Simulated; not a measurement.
Computed with an electronic-structure code on PBE0-D4/def2-TZVP structures; ΔE is electronic, products minus reactants. CCSD(T)/CBS is the MP2 limit (def2-TZVPP, def2-QZVPP) plus CCSD(T) − MP2 in def2-TZVPP, frozen cores. This one scheme is used for every species. DFT in def2-TZVPP. def2 core potentials past Kr. For Sn outer-core shells are correlated without core-valence functions, which leaves a few kJ/mol of doubt a bond. Each species was taken in one conformer, which may not be the lowest.

Reaction (redistribution): `O[SiH2][SnH2][SiH3]` + `C[SiH2]O[SiH3]` → `[CH3][SnH2][SiH3]` + `O[SiH2][SiH2]O[SiH3]`

(1) Is it downhill or uphill in electronic energy at CCSD(T)/CBS, and by how much? (An estimate is asked.)

(2) What do these levels give: r2SCAN-D4, PBE0-D4, ωB97M-V, PBE, r2SCAN, PBE0, HF/def2-TZVPP, CCSD(T)/def2-TZVPP, HF/def2-QZVPP, SCS-MP2/def2-QZVPP, HF/CBS(def2), MP2/CBS(def2)? (An estimate is asked.)

Largest T1 diagnostic among the species: 0.013.

Answers

(1) Computed: Uphill: ΔE = +59.6 kJ/mol.

(2) Computed: r2SCAN-D4 62.8, PBE0-D4 59.8, ωB97M-V 64.8, PBE 58.3, r2SCAN 63.5, PBE0 62.1, HF/def2-TZVPP 67.5, CCSD(T)/def2-TZVPP 57.4, HF/def2-QZVPP 67.6, SCS-MP2/def2-QZVPP 61.5, HF/CBS(def2) 67.6, MP2/CBS(def2) 64.5 kJ/mol.

From PBE to PBE0 (25 % exact exchange), in def2-TZVPP and without D4, ΔE moves by +3.7 kJ/mol. In def2-TZVPP, CCSD(T) changes the Hartree–Fock value by −10.2 kJ/mol (the triples alone add −1.9 kJ/mol) and MP2 changes it by −5.3 kJ/mol.

Wall times of runs on species here (11 to 13 atoms): PBE0-D4/def2-TZVPP single point (4 runs), 2.7 to 6.5 s each; PBE0-D4/def2-TZVP vibrational analysis (3 runs), 2 to 6.1 min each. They ran on 2 to 4 threads of Arm Neoverse V1 or Intel Xeon Platinum 8488C (where recorded). Some hosts were shared with other jobs. The program was a development build.
